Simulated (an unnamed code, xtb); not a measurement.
One start relaxed at several levels (xtb for GFN2-xTB, else the unnamed code in def2-TZVP; the unnamed code runs restricted): Ge(CH3)3(OH), start shape: trigonal monopyramidal, O at the apex.

```xyz
15

Ge    -0.0863    -0.1334    -0.2253
O      0.4747     1.0559     1.0265
H      0.6478     0.6777     1.9027
C     -0.1873     1.2741    -1.5172
H      0.1110     2.2148    -1.0544
H      0.4797     1.0519    -2.3501
H     -1.2102     1.3585    -1.8840
C     -1.6091    -0.5516     0.8545
H     -2.2163    -1.3043     0.3515
H     -1.2769    -0.9383     1.8180
H     -2.2032     0.3489     1.0102
C      1.5374    -1.1225    -0.0134
H      1.5287    -1.9837    -0.6815
H      2.3868    -0.4838    -0.2558
H      1.6232    -1.4644     1.0181
```
Charge 0, spin multiplicity 1.

The start has about Cs symmetry, which a relaxation tends to keep; saddle points are then followed down their imaginary modes, and whether a run stops on one can hang on numerical noise. Bonds are judged by distance (1.2 times the sum of covalent radii, 1.32 for bridging hydrogen, 1.5 where pieces are held stiffly; atoms across a flat four-ring of two O, N, S or halogen bridges, and doubly bridged s-block atoms, are not joined).

```
level           first stationary point  lowering from it (kcal/mol)          final structure  point group  C–Ge bonds (Å)  Ge–O bonds (Å)   C–H bonds (Å)  lowest mode (cm⁻¹)  rough cost (core-s, shared machine)
--------  ----------------------------  ---------------------------  -----------------------  -----------  --------------  --------------  --------------  ------------------  -----------------------------------
GFN2-xTB  first-order saddle, 82i cm⁻¹                          0.4  same bonds, tetrahedral           Cs  1.978 to 1.995           1.771  1.084 to 1.087                  74                                    -
PBE       first-order saddle, 93i cm⁻¹                          0.5  same bonds, tetrahedral           Cs  1.959 to 1.972           1.822  1.098 to 1.099                  90                                 2000
PBE0                                 ?                            ?  same bonds, tetrahedral           Cs               ?               ?               ?                  99                                 3000
```

Task: Estimate the withheld PBE0 entries.

Result: 
- PBE0, first stationary point: first-order saddle, 101i cm⁻¹
- PBE0, lowering from it (kcal/mol): 0.6
- PBE0, C–Ge bonds (Å): 1.944 to 1.955
- PBE0, Ge–O bonds (Å): 1.797
- PBE0, C–H bonds (Å): 1.091 to 1.092
